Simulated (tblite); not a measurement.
C₂H₁₁NOSi₃.
Structure used (GFN2-xTB), in Å, numbered top down from 1:
```
atom  x, y, z in Å
C1     3.012   -0.756   -0.135
C2     1.519   -0.738    0.003
O3     0.932   -1.569    0.663
Si4    0.545    0.636   -0.892
N5    -1.099    0.328   -0.514
Si6   -2.232    1.489   -1.157
Si7   -1.601   -1.033    0.515
H8     3.458   -1.584    0.411
H9     3.264   -0.828   -1.191
H10    3.409    0.188    0.233
H11    0.837    0.527   -2.328
H12    1.033    1.929   -0.390
H13   -2.037    2.769   -0.470
H14   -3.586    0.988   -0.968
H15   -1.930    1.661   -2.580
H16   -1.139   -0.822    1.881
H17   -1.326   -2.292   -0.168
H18   -3.067   -0.887    0.546
```

Calculated harmonic vibrations of the isolated species, GFN2-xTB (tblite), most abundant isotopes, no scaling. Against measured fundamentals such values can be off by several per cent, at times by over 20. Modes of hydrogen on silicon can be 10 to 20 % off. One conformer, not necessarily the lowest. The optimisation stopped once no atom felt more than 0.01 eV/Å.

Lowest wavenumbers of the output (negative numbers stand for imaginary wavenumbers):
```
mode    cm-1
  1     -33.6
  2      19.7
  3      53.9
  4      96.6
  5     109.2
  6     185.1
  7     193.8
  8     230.5
  9     279.2
 10     342.6
```

Q: Is this structure a minimum?

A: Not by this Hessian. 1 mode is imaginary beyond 20i (34i cm⁻¹), so at this level the point lies at or near a first-order saddle. The curvature is small, so loose convergence or finite differences may be the whole cause.

Q: Which atoms move in the imaginary mode?

A: 34i: H13 (Si–H hydrogen) 34 %, H15 (Si–H hydrogen) 29 %, H14 (Si–H hydrogen) 28 %. These are shares of the mass-weighted motion.

Q: What is the remedy?

A: Step along that mode in both directions, optimise again with tighter thresholds and repeat the frequencies. The zero-point energy of this point (73.3 kcal/mol) counts the 47 real modes alone, and thermal corrections from it aren't those of a minimum.

Run time: the GFN2-xTB harmonic vibrations run behind this (18 atoms in its input) took 1.4 s (wall time) on one thread of Arm Neoverse N1, with a peak memory of 0.18 GiB. The host was shared with other jobs.
